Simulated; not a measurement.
`CB(O)[SiH3]` → `[CH2]` (triplet) + `OB[SiH3]` at 500 K and 1 bar (formal loss of a carbene).

Isolated molecules relaxed with PBE0-D4/def2-TZVP; ΔE leaves out vibrations. CBS: MP2 limit from def2 TZ/QZ plus the TZ coupled-cluster correction, frozen cores. This one scheme is used for every species. Triplets are unrestricted, without spin–orbit coupling. Each species was taken in one conformer, which may not be the lowest.

| species | CCSD(T)/CBS energy (Eh) | H − E (kJ/mol) | S (J/(mol·K)) |
| --- | --- | --- | --- |
| `CB(O)[SiH3]` | -431.35573 | 256.3 | 402.9 |
| `[CH2]` (triplet) | -39.09499 | 62.7 | 213.9 |
| `OB[SiH3]` | -392.07510 | 171.3 | 344.4 |

H − E and S are ideal-gas, rigid-rotor, harmonic terms from PBE0-D4/def2-TZVP, for one conformer and one mirror image of each species, with the whole ground term of open shells counted as degenerate. 1 Eh = 2625.50 kJ/mol, R = 8.31446 J/(mol·K).

Task: By hand: ΔE, ΔH, ΔS and ΔG.

Result: ΔE = (-39.09499) + (-392.07510) − (-431.35573) = 0.18564 Eh = 487.4 kJ/mol. Δ(H − E) = 62.7 + 171.3 − 256.3 = -22.3, so ΔH = 465.1 kJ/mol. ΔS = 213.9 + 344.4 − 402.9 = 155.4 J/(mol·K). ΔG = 465.1 − 500 × (155.4)/1000 = 387.4 kJ/mol.

Task: By hand: the equilibrium constant, and the temperature at which ΔG would vanish if ΔH and ΔS stayed fixed.

Result: log₁₀ K = −ΔG/(RT ln 10) = -40.5. ΔG = 0 at ΔH/ΔS = 2993 K, far beyond where these terms or the molecules hold.

The number of gas molecules changes by +1, which sets the sign of ΔS. A doubt of 5 kJ/mol in ΔE shifts log₁₀ K by 0.5 here. Other conformers and mirror images would add mixing entropy, several J/(mol·K) or more a flexible species. Modes under 60 cm⁻¹, often nearly free rotors, make the harmonic entropy too high. A triplet takes part, so the spin changes. These are equilibria of isolated gas molecules and say nothing of rates. Largest T1 diagnostic: 0.014 (customary marks: 0.02 for closed shells, 0.045 for open ones).

Wall times of runs on species here (3 to 11 atoms): PBE0-D4/def2-TZVP relaxation (3 runs), 2.4 to 63 s each; PBE0-D4/def2-TZVP vibrational analysis (3 runs), 1.9 s to 3.1 min each. They ran on 2 threads of various AMD EPYC, Arm Neoverse and Intel Xeon processors. The hosts were shared, and the program was a development build.
